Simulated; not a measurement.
The gradient vanishes at this geometry of CH5NSi (point group Cs).

```xyz
8

N      0.0201    -0.6242     0.0246
C      1.2554     0.1043     0.0823
Si    -1.5192    -0.1963    -0.1132
H      1.7866    -0.1405     1.0190
H      1.1696     1.2059     0.0208
H      1.9202    -0.2280    -0.7345
H     -2.1015     1.1869    -0.2255
H     -2.5317    -1.2820    -0.1363
```
Charge 0, spin multiplicity 1.

Question: Is this stationary point a minimum or a saddle point for PBE-D3(BJ)/def2-TZVP, restricted? Give the evidence from the Hessian.

Answer: Minimum. Harmonic wavenumbers (cm⁻¹): 162, 175, 383, 514, 646, 788, 946, 1079, 1100, 1288, 1390, 1432 (the lowest ones). The finite-difference Hessian keeps the D3 coordination weights fixed. Another start of this set ends 133.5 kJ/mol lower at this level (bonds 3 C–H, 1 C–Si, 2 H–N, 1 N–Si; Cs).
